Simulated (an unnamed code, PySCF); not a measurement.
BiCl2 (SMILES [Cl][Bi+][Cl]), charge +1, singlet, geometry from GFN2-xTB (such geometries of metal compounds can be far from the true shape) (core potentials on Bi). Base run: PySCF with CASSCF(2,3)/def2-SVP.

Here is a job for PySCF.
```python
from pyscf import gto, scf, mcscf
import numpy

mol = gto.M(
    atom='''
Bi    0.30241165    0.06957702    0.36408740
Cl    0.54943224    0.17443041   -2.02413652
Cl   -2.02591265   -0.51412999    0.24653333
''',
    basis='def2-svp',
    ecp={'Bi': 'def2-svp'},
    charge=1,
    verbose=4,
)

mf = scf.RHF(mol)
mf.kernel()
mc = mcscf.CASSCF(mf, 3, 2)
mc.fix_spin_(ss=0.0)
mc.kernel()
occ = numpy.linalg.eigvalsh(mc.fcisolver.make_rdm1(mc.ci, mc.ncas, mc.nelecas))[::-1]
ss = mc.fcisolver.spin_square(mc.ci, mc.ncas, mc.nelecas)[0]
print('natural occupations', occ.round(4), ' <S^2>', round(ss, 4))
```

Programs used: unnamed code, PySCF; a row that names a program was run with it.

Variants of this job, named by their change:

```json
[
 {"change": "base", "ΔE vs base (mEh)": "0.000", "natural occupations": "1.97 0.02 0.01", "<S^2> of the state": "0.00"},
 {"change": "start = MP2 natural orbitals", "ΔE vs base (mEh)": "[?]", "natural occupations": "1.97 0.02 0.01", "<S^2> of the state": "0.00"},
 {"change": "active space = 6 electrons, 5 orbitals", "ΔE vs base (mEh)": "-19.138", "natural occupations": "1.99 1.97 1.96 0.04 0.04", "<S^2> of the state": "0.00"},
 {"change": "active space = 6 electrons, 8 orbitals", "ΔE vs base (mEh)": "[?]", "natural occupations": "[?]", "<S^2> of the state": "0.00"},
 {"change": "solver = newton", "ΔE vs base (mEh)": "0.000", "natural occupations": "1.97 0.02 0.01", "<S^2> of the state": "0.00"},
 {"change": "active space = 10 electrons, 8 orbitals", "ΔE vs base (mEh)": "[?]", "natural occupations": "[?]", "<S^2> of the state": "0.00"},
 {"change": "orbitals = fixed (CASCI); correction = SC-NEVPT2", "ΔE vs base (mEh)": "-376.4", "natural occupations": "1.99 0.01 0.00", "<S^2> of the state": "0.00"},
 {"change": "correction = SC-NEVPT2", "ΔE vs base (mEh)": "-368.2", "natural occupations": "1.97 0.02 0.01", "<S^2> of the state": "0.00"},
 {"change": "active space = 8 electrons, 6 orbitals", "ΔE vs base (mEh)": "-19.922", "natural occupations": "2.00 1.99 1.97 1.96 0.05 0.04", "<S^2> of the state": "0.00"},
 {"change": "fix_spin_ = off", "ΔE vs base (mEh)": "0.000", "natural occupations": "1.97 0.02 0.01", "<S^2> of the state": "0.00"},
 {"change": "code = unnamed", "ΔE vs base (mEh)": "0.008", "natural occupations": "-", "<S^2> of the state": "-"}
]
```

**Question.** Fill in the missing entries.

**Answer.** 
- start = MP2 natural orbitals, ΔE vs base (mEh): 3.481
- active space = 6 electrons, 8 orbitals, ΔE vs base (mEh): -40.693
- active space = 6 electrons, 8 orbitals, natural occupations: 1.98 1.97 1.97 0.03 0.02 0.02 0.01 0.00
- active space = 10 electrons, 8 orbitals, ΔE vs base (mEh): -41.784
- active space = 10 electrons, 8 orbitals, natural occupations: 1.99 1.98 1.97 1.96 1.95 0.05 0.05 0.04

Active orbitals are taken around the Fermi level unless the row says otherwise; CASSCF can end in different local minima, and two programs can end on different orbitals. State-averaged rows give the lowest state.
